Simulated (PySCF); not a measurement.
C2H6AlCl, triplet, geometry from GFN2-xTB (such geometries of metal compounds can be far from the true shape) (a higher spin typed on purpose: for a closed-shell molecule this is an excited state).

Here is a job for PySCF.
```python
from pyscf import gto, scf, mp

mol = gto.M(
    atom='''
Al    0.271241    0.586158    0.379600
C     1.867871   -0.785804   -0.094239
H     1.500749   -1.739977   -0.458322
H     2.528356   -0.911523    0.754817
H     2.363617   -0.241130   -0.893259
C    -0.276916   -0.987749    1.750137
H    -0.479454   -1.926424    1.244523
H    -1.192939   -0.576001    2.165147
H     0.476783   -1.104691    2.519037
Cl   -1.074646    0.560059   -1.188361
''',
    basis='cc-pv(d+d)z',
    charge=0,
    spin=2,
    verbose=4,
)

mf = scf.UHF(mol)
mf.kernel()

pt = mp.MP2(mf, frozen=12)
pt.kernel()
print('E(MP2) = %.10f' % pt.e_tot)
mf.analyze()
```

Q: Estimate the MP2 correlation energy that MP2/cc-pV(D+d)Z (PySCF) returns for this input.

A: -0.4722 Eh

Q: Predict the SCF-reference dipole moment from MP2/cc-pV(D+d)Z.

A: 3.24 D

Q: What nuclear repulsion energy does MP2/cc-pV(D+d)Z give?

A: 189.4917 Eh

These values belong to the state on which the SCF converged, which isn't shown to be the lowest.
